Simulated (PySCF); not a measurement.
Species: C5H6O2S2.
SMILES with atom numbers: `[CH3:1][S:2](=[O:3])(=[O:4])[c:5]1[cH:6][cH:7][cH:8][s:9]1`

NICS = −σ at a ghost point: NICS(0) at the centroid of the ring atoms, NICS(1) 1 Å to either side along the normal of their mean plane, zz for the tensor component along that normal. Level: GIAO PBE0/pcSseg-1 (PySCF, non-relativistic, gas phase) on the GFN2-xTB geometry, one conformer.

Ring bond lengths (Å), with Mayer bond orders in brackets: C5–C6 1.360 (1.52), C6–C7 1.412 (1.27), C7–C8 1.359 (1.57), C8–S9 1.720 (1.18), S9–C5 1.719 (1.12).

**Question.** Give the NICS values of each ring in ppm.

**Answer.** 
```csv
ring,type,NICS(0),"NICS(1), two faces","NICS(1)zz, two faces",rms pucker (Å),"centre to ring atoms, mean (Å)"
C5–C6–C7–C8–S9,5-membered ring with S; formal bonds all aromatic,-12.8,-11.4 / -11.2,-26.2 / -26.1,0.00,1.28
```

**Question.** What do they say, and how far can they be read as aromaticity?

**Answer.** 
- C5–C6–C7–C8–S9: mean NICS(1)zz -26.1 ppm, shielded. For a flat ring without four-coordinate atoms the NICS criterion counts such a value as aromatic.

**Question.** And the bond-length index? HOMA takes Krygowski's 1993 parameters.

**Answer.** 
- C5–C6–C7–C8–S9: HOMA 0.82; the largest term is that of C7–C8, α(R − Ropt)² = 0.21. The geometric and the magnetic index point the same way.

**Question.** What field does 9.4 T along the ring normal induce along that normal at the first NICS(1) probe listed for ring C5–C6–C7–C8–S9, 1 Å off the ring?

**Answer.** NICSzz × B0 = -26.2 ppm × 9.4 T = -246 μT, against the applied field.

**Question.** List the ring angles and the Hirshfeld charges of the ring atoms.

**Answer.** 
- C5–C6–C7–C8–S9: C5 112.4° (-0.070 e), C6 112.2° (-0.053 e), C7 112.4° (-0.062 e), C8 112.3° (-0.066 e), S9 90.6° (+0.133 e); sum 540.0° against 540° for a flat convex ring.

Shape of the structure used: `[CH3:1][S:2](=[O:3])(=[O:4])[c:5]1[cH:6][cH:7][cH:8][s:9]1`: C1–S2–C5–C6 116°.

Cost: the PBE0/pcSseg-1 NMR shielding run behind this (15 atoms in its input) took 41 s of wall time on one thread (processor not recorded).
